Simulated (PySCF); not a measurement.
Isomers of C2H6BN. All species are isolated molecules in the gas phase. One relaxed conformer stands for each flexible species; it need not be the lowest. Strings in code marks are SMILES.

All values below come from B3LYP-D3(BJ)/def2-TZVP in PySCF. B3LYP has the VWN-RPA correlation part, as in Gaussian. Delta-SCF ions had no search for a lower state. 

A: `B/C=C\N`
B: `B/C=C/N`
C: `CCN=B`
D: `[H]/N=C(\B)C`
E: `C1BNC1`
F: `B(=C)NC`

Task: Which member has the lowest vertical ionisation energy (Delta-SCF)?

Result: F (8.15 eV); next is A (8.64 eV).
